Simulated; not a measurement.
Ideal-gas functions of CH4FO2V (`[CH3][V](=[O])([OH])[F]`) at 298.15 K and 1 bar, from a frequency run at PBE0-D4/def2-TZVP.

Molar mass 117.98 g/mol, point group C1 (symmetry number 1), electronic degeneracy 1, moments of inertia 136.367, 141.578, 158.115 u Å². Harmonic wavenumbers (cm⁻¹, unscaled): 150, 177, 185, 219, 265, 304, 376, 572, 601, 614, 668, 755, 824, 1150, 1178, 1409, 1416, 3044, 3147, 3166, 3858.

Use S(trans) = R[1.5 ln M + 2.5 ln T − 1.1517]; rotational temperatures θ = 24.2544 K / I; S(rot) = R[ln(√π/σ · √(T³/θAθBθC)) + 1.5]; for each mode x = 1.438777 ν̃/T, S = R[x/(eˣ − 1) − ln(1 − e⁻ˣ)] and H = RT x/(eˣ − 1); 1 cm⁻¹ = 0.0119627 kJ/mol; R = 8.31446 J/(mol·K).

By hand: the entropy, in J/(mol·K).

Translation 168.4. Rotation: θ = 0.1779, 0.1713, 0.1534 K, giving 110.6. Vibration, mode by mode: 11.18, 9.87, 9.53, 8.23, 6.81, 5.84, 4.42, 2.09, 1.87, 1.78, 1.45, 1.03, 0.79, 0.21, 0.19, 0.07, 0.07, 0.00, 0.00, 0.00, 0.00, in all 65.4. Electronic 0.0. Sum 344.4 J/(mol·K).

By hand: H − E and G − E in kJ/mol, counted from the electronic energy.

Zero-point energy ½ × 24078 × 0.0119627 = 144.0; thermal vibration 11.6; translation, rotation and pV give 4 RT = 9.9. H − E = 165.5 kJ/mol, and G − E = 165.5 − 298.15 × 344.4/1000 = 62.8 kJ/mol.

Vibration gives 19 % of the entropy. The sum counts one conformer and one mirror image; others add a mixing term.

Wall times of runs on this molecule (9 atoms): PBE0-D4/def2-TZVP relaxation, 47 s; PBE0-D4/def2-TZVP vibrational analysis, 3.3 min. They ran on 4 threads (processor not recorded). The program was a development build.
